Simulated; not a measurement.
Gas-phase electronic energies from the program, PBE0-D4/def2-TZVP geometries. CCSD(T)/CBS adds triple-zeta CCSD(T) − MP2 to the extrapolated MP2 energy (def2 sets, frozen cores). Functionals use def2-TZVPP. B3LYP here is the variant with VWN-RPA as its local correlation; programs differ in this. def2 core potentials past Kr. For Te outer-core shells are correlated without core-valence functions, which leaves a few kJ/mol of doubt a bond. Each species was taken in one conformer, which may not be the lowest.

`C[SiH2][Te][SiH3]` + `CCS` → `CCS[SiH2]C` + `[SiH3][TeH]`  (ligand exchange at the Si–Te bond)

| species | B3LYP energy (Eh) |
| --- | --- |
| `C[SiH2][Te][SiH3]` | -890.14592 |
| `CCS` | -478.08295 |
| `CCS[SiH2]C` | -808.17349 |
| `[SiH3][TeH]` | -560.05308 |

Task: Work out ΔE.

Result: ΔE = (-808.17349) + (-560.05308) − (-890.14592) − (-478.08295) = 0.00230 Eh = +1.4 kcal/mol. CCSD(T)/CBS gives +2.8 kcal/mol.

Largest T1 diagnostic among the species: 0.011.

Wall times of runs on species here: PBE0-D4/def2-TZVP vibrational analysis (3 runs), 50 s to 2.9 min each. They ran on 2 to 4 threads of Intel Xeon Platinum 8259CL (where recorded). Some shared hosts; development build.
